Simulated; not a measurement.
Results of a calculation; reference values are marked as such.
All-electron atom: Pu+ in [Rn] 5f6 7p1 (not the ground configuration).

Code: a radial shooting solver on a logarithmic mesh with Libxc functionals. Model: scalar-relativistic Kohn-Sham, r2SCAN, spin-unpolarised, spherical densities, finite nucleus; meta-GGA in the generalised Kohn-Sham scheme; Fermi nuclear charge, rms radius 5.8948 fm.

Energy parts (eV):
| part | energy |
|---|---|
| total | -804157.56 |
| kinetic | 953070.02 |
| electron-nucleus | -2041754.04 |
| Hartree | 297880.16 |
| exchange-correlation | -13353.70 |

Orbitals (lengths in bohr, moments of r in powers of bohr; <r^-3> diverges for s and p1/2; r(90%) holds 90 % of the orbital's charge):
orbital,occ.,eigenvalue (eV),<r>,<r^-3>,<r^4>,r(90%)
1s,2,-122318.2,0.01322,-,1.748e-07,0.0245
2s,2,-23103.28,0.05548,-,0.00002367,0.0868
2p,6,-19058.66,0.05199,52100,0.00002202,0.0851
3s,2,-5893.791,0.1431,-,0.0008320,0.210
3p,6,-4772.889,0.1478,12770,0.001009,0.221
3d,10,-3827.248,0.1347,1387,0.0007831,0.208
4s,2,-1533.895,0.3092,-,0.01660,0.442
4p,6,-1166.761,0.3336,3396,0.02324,0.481
4d,10,-805.5693,0.3460,338.2,0.02910,0.511
4f,14,-427.4443,0.3406,76.11,0.03250,0.526
5s,2,-349.0753,0.6414,-,0.2956,0.904
5p,6,-234.7633,0.7219,812.7,0.4879,1.03
5d,10,-115.6416,0.8441,66.85,0.9950,1.23
5f,6,-9.3228,1.397,6.537,15.29,2.30
6s,2,-57.8061,1.425,-,7.411,2.03
6p,6,-30.8390,1.762,125.7,18.27,2.54
7p,1,-5.7124,5.168,10.21,1272,7.38

The highest occupied level is 7p at -5.712 eV. The electron density at the nucleus is 8.022e+06 e/bohr^3 (large components only). The density falls to 0.001 e/bohr^3 at r = 4.80 bohr.

Timing: the calculation behind this needed 0.18 s (wall time) on one thread (processor not recorded).
